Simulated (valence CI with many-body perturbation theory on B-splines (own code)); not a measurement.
## Level structure of Cm91+

Method: configuration interaction combined with many-body perturbation theory (CI+MBPT): three valence electrons over a frozen Dirac-Fock core [He], a basis of 11 s, 11 p, 9 d, 7 f, 5 g, 2 h, 1 i functions for each j, with the one-electron correlation potential Σ1, the two-electron term Σ2, the three-electron term Σ3, Breit, model QED; selected CI, second order for the rest (own B-spline code, finite nucleus).

The last digits are not significant, and no measured levels were compared; by estimate large intervals hold to a few tenths of a per cent, small ones and those within an open d or f shell to about a per cent.

Levels 91 to 126 of 126, with energies above the lowest level, (2s^2 2p1/2) J=1/2. "Leading %" is the weight of the configuration and term that name the level; weights of strongly mixed levels are sums over their largest components and can fall short. In the jj column 3d3/2^4 stands for four electrons in 3d with j = 3/2. Lifetimes count E1, E2, E3, M1 and M2 decay at the calculated energies, and are blank where another channel may lead or the interval is too uncertain; long ones can be off by a factor of two.

| No. | Configuration | Term | J | E (eV) | Leading % | g | Second component | Lifetime | Leading jj |
| --- | --- | --- | --- | --- | --- | --- | --- | --- | --- |
| 91 | 2p2.3p | 2D° | 5/2 | 27610 | 61 | 1.164 | 13 % 2p2.3p 2F° | 712 as | 2p1/2 2p3/2 3p3/2 (90 %) |
| 92 | 2s.2p.3d | 2P° | 1/2 | 27621 | 68 | 0.805 | 10 % 2p2.3p 2P° | 225 as | 2s 2p3/2 3d5/2 (83 %) |
| 93 | 2p2.3d | 4F | 5/2 | 27631 | 50 | 0.929 | 40 % 2p2.3d 2F | 1.30 fs | 2p1/2 2p3/2 3d3/2 (100 %) |
| 94 | 2p2.3d | 4F | 3/2 | 27634 | 43 | 0.910 | 25 % 2p2.3d 2P | 505 as | 2p1/2 2p3/2 3d3/2 (100 %) |
| 95 | 2p2.3d | 4D | 1/2 | 27646 | 77 | 0.287 | 16 % 2p2.3d 2P | 788 as | 2p1/2 2p3/2 3d3/2 (100 %) |
| 96 | 2p2.3d | 2G | 7/2 | 27646 | 58 | 0.964 | 25 % 2p2.3d 2F | 2.56 fs | 2p1/2 2p3/2 3d3/2 (100 %) |
| 97 | 2p2.3p | 2P° | 1/2 | 27651 | 74 | 0.601 | 12 % 2s.2p.3d 2P° | 548 as | 2p1/2 2p3/2 3p3/2 (85 %) |
| 98 | 2p2.3d | 2D | 5/2 | 27667 | 38 | 1.090 | 30 % 2p2.3d 2F | 152 as | 2p1/2 2p3/2 3d3/2 (100 %) |
| 99 | 2p2.3d | 2D | 3/2 | 27674 | 48 | 1.070 | 19 % 2p2.3d 2P | 150 as | 2p1/2 2p3/2 3d3/2 (100 %) |
| 100 | 2s2.4p | 2P° | 3/2 | 27681 | 90 | 1.312 | 5 % 2s.2p.3d 2P° | 1.58 fs | 2s^2 4p3/2 (90 %) |
| 101 | 2p2.3d | 2P | 1/2 | 27690 | 40 | 1.476 | 29 % 2p2.3d 4P | 144 as | 2p1/2 2p3/2 3d3/2 (100 %) |
| 102 | 2s.2p.3d | 2F° | 7/2 | 27690 | 72 | 1.156 | 15 % 2s.2p.3d 4F° | 690 as | 2s 2p3/2 3d5/2 (98 %) |
| 103 | 2s.2p.3d | 2D° | 5/2 | 27713 | 62 | 1.133 | 17 % 2s.2p.3d 2F° | 145 as | 2s 2p3/2 3d5/2 (99 %) |
| 104 | 2s2.4d | 2D | 3/2 | 27714 | 98 | 0.784 |  | 412 as | 2s^2 4d3/2 (98 %) |
| 105 | 2s.2p.3d | 2P° | 3/2 | 27721 | 63 | 1.250 | 9 % 2s2.4p 2P° | 232 as | 2s 2p3/2 3d5/2 (91 %) |
| 106 | 2p2.4s | 4P | 1/2 | 27788 | 44 | 1.976 | 32 % 2p2.4s 2S | 1.86 fs | 2p1/2^2 4s (98 %) |
| 107 | 2p2.4p | 2P° | 1/2 | 27832 | 47 | 0.644 | 37 % 2p2.4p 4D° | 648 as | 2p1/2^2 4p1/2 (98 %) |
| 108 | 2s2.4d | 2D | 5/2 | 27866 | 98 | 1.186 |  | 488 as | 2s^2 4d5/2 (98 %) |
| 109 | 2s2.4f | 2F° | 5/2 | 27882 | 98 | 0.842 |  | 854 as | 2s^2 4f5/2 (98 %) |
| 110 | 2s2.4f | 2F° | 7/2 | 27953 | 98 | 1.129 |  | 900 as | 2s^2 4f7/2 (98 %) |
| 111 | 2s.2p.4p | 4P | 3/2 | 27967 | 29 | 1.352 | 26 % 2s.2p.4p 4D | 1.79 fs | 2s 2p1/2 4p3/2 (96 %) |
| 112 | 2p2.3d | 4D | 7/2 | 27977 | 47 | 1.279 | 38 % 2p2.3d 4F | 4.16 fs | 2p1/2 2p3/2 3d5/2 (99 %) |
| 113 | 2p2.3d | 2G | 9/2 | 27992 | 66 | 1.141 | 34 % 2p2.3d 4F | 6.03 fs | 2p1/2 2p3/2 3d5/2 (100 %) |
| 114 | 2s.2p.4d | 4F° | 3/2 | 27995 | 57 | 0.686 | 16 % 2s.2p.4d 2D° | 794 as | 2s 2p1/2 4d3/2 (100 %) |
| 115 | 2p2.3d | 2F | 5/2 | 27999 | 28 | 1.141 | 14 % 2p2.3d 2D | 346 as | 2p1/2 2p3/2 3d5/2 (71 %) |
| 116 | 2p2.3d | 2P | 3/2 | 28002 | 42 | 1.267 | 19 % 2p2.3d 4P | 316 as | 2p1/2 2p3/2 3d5/2 (85 %) |
| 117 | 2s.2p.4p | 2D | 3/2 | 28009 | 24 | 1.288 | 22 % 2s.2p.4p 2P | 822 as | 2s 2p1/2 4p3/2 (83 %) |
| 118 | 2s.2p.4p | 2P | 1/2 | 28010 | 42 | 1.361 | 20 % 2s.2p.4p 2S | 834 as | 2s 2p1/2 4p3/2 (94 %) |
| 119 | 2s.2p.4p | 4D | 5/2 | 28013 | 26 | 1.249 | 21 % 2s.2p.4p 2D | 503 as | 2s 2p1/2 4p3/2 (66 %) |
| 120 | 2p2.3d | 2D | 5/2 | 28022 | 51 | 1.251 | 30 % 2p2.3d 4P | 154 as | 2p1/2 2p3/2 3d5/2 (94 %) |
| 121 | 2p2.3d | 2F | 7/2 | 28028 | 71 | 1.108 | 14 % 2p2.3d 4F | 133 as | 2p1/2 2p3/2 3d5/2 (99 %) |
| 122 | 2s.2p.4d | 2F° | 5/2 | 28033 | 38 | 0.973 | 36 % 2s.2p.4d 4F° | 1.42 fs | 2s 2p1/2 4d3/2 (100 %) |
| 123 | 2s.2p.4d | 2D° | 3/2 | 28040 | 28 | 1.012 | 22 % 2s.2p.4d 2P° | 404 as | 2s 2p1/2 4d3/2 (100 %) |
| 124 | 2s.2p.4d | 4D° | 1/2 | 28043 | 51 | 0.475 | 43 % 2s.2p.4d 2P° | 347 as | 2s 2p1/2 4d3/2 (100 %) |
| 125 | 2p2.3d | 2D | 3/2 | 28048 | 55 | 0.946 | 26 % 2p2.3d 2P | 202 as | 2p1/2 2p3/2 3d5/2 (94 %) |
| 126 | 2p2.3d | 2P | 1/2 | 28054 | 52 | 1.271 | 37 % 2p2.3d 2S | 198 as | 2p1/2 2p3/2 3d5/2 (94 %) |

Cost: the run behind this needed 2.6 min on one thread of Arm Neoverse V1. The host was shared with other jobs.
